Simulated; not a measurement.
Born–Oppenheimer molecular dynamics of ClFH₄O₂Si (9 atoms, charge 0, multiplicity 1). It starts at the highest image of a converged band. Of that band: Neighbouring images differ by up to 1.9 eV, so the band resolves the path poorly. A vibrational analysis at the climbing image gives one clearly imaginary mode, 1348i cm⁻¹: a first-order saddle point.

These are results of an electronic-structure code, RKS B3LYP-D4/def2-SVP, not measurements.

```json
{
  "ensemble": "NVE (velocity Verlet)",
  "time step": "0.5 fs",
  "steps asked": "150",
  "starting velocities drawn for": "300 K",
  "seed": "10383"
}
```

First frame:

```xyz
9
Properties=species:S:1:pos:R:3
Si 0.007 -0.242 -0.072
H 0.699 0.345 1.345
F 1.437 -0.102 -0.825
O -1.055 1.016 -0.028
H -1.728 0.963 -0.722
Cl -0.958 -1.466 -1.527
O -0.006 -1.580 1.162
H 0.183 -2.519 0.983
H 0.593 -0.727 1.651
```

**Question.** How far do the bonds stretch over the last three quarters of this one trajectory? (Pairs bonded in most of those frames.)

**Answer.** 
| bond | mean (Å) | spread (Å) | shortest | longest |
| --- | --- | --- | --- | --- |
| Si1–F3 | 1.620 | 0.030 | 1.57 | 1.66 |
| Si1–O4 | 1.647 | 0.030 | 1.59 | 1.69 |
| Si1–Cl6 | 2.101 | 0.101 | 1.99 | 2.27 |
| Si1–O7 | 1.637 | 0.050 | 1.57 | 1.72 |
| H2–H9 | 0.779 | 0.072 | 0.67 | 0.88 |
| O4–H5 | 0.964 | 0.003 | 0.96 | 0.97 |
| O7–H8 | 0.967 | 0.005 | 0.96 | 0.98 |

Mean temperature of the second half: 1841 K. The conserved energy stayed within 0.58 meV per atom of its start (net change 0.47 meV per atom), so the integration is sound. The kinetic energy rose, since the run started high on the potential surface and went downhill. It ends in pieces (ClFH2O2Si + H2), so much of that is their flight and rotation, not heat. A run of 0.075 ps of so small a system gives no equilibrium averages. The orbitals stay closed-shell, which can raise the energy where a bond breaks towards radicals; this wasn't checked here.

Time of the run: 6.5 min on 2 threads of AMD EPYC 7R43 64-Core Processor (Zen 3), on a shared host, peak memory 0.22 GiB.
